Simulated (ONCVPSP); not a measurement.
Transferability test, ONCV potential for Os

Os, optimised norm-conserving Vanderbilt (ONCV), made with ONCVPSP 4.0.1 (PBEsol, scalar-relativistic). Core [Kr] 4d10 4f14 5s2, reference 5p6 5d6 6s1.75 6p0.25. Waves: 6s: rc 2.50 bohr, ncon 4, nbas 8, qcut 2.3 1/bohr, 2 projectors, debl 2.9 Ha; 5p+6p: rc 2.00 bohr, ncon 4, nbas 7, qcut 7.7 1/bohr, 2 projectors; 5d: rc 1.65 bohr, ncon 4, nbas 9, qcut 6.8 1/bohr, local. Local part: the d channel. Core correction: Teter function, fcfact 3, rcfact 1.4.

Energies are relative to the spin-unpolarised reference configuration 5p6 5d6 6s1.75 6p0.25; without spin polarisation the order of configurations can differ from experiment. Not all tests gave a result: 1 of 4 tests not solved or not reliable.

```csv
valence configuration,charge,ΔE all-electron (eV),error AE − PS (meV)
5p6 5d6 6s2 6p0,0,-1.248,0.0
5p6 5d6 6s1 6p0,+1,8.377,-5.9
5p6 5d6.5 6s1.5 6p0,0,-1.188,-3.2
```

Levels in the configuration 5p6 5d6.5 6s1.5 6p0:

```csv
level,all-electron (eV),pseudo (eV)
5p,-49.720,-49.694
5d,-5.480,-5.478
6s,-5.818,-5.826
```

Note: no bound ghost flagged; GHOST(+) flagged for s at 14.6 eV.

Cost: the ONCVPSP run behind this took 4.2 s of wall time on one thread (processor not recorded).
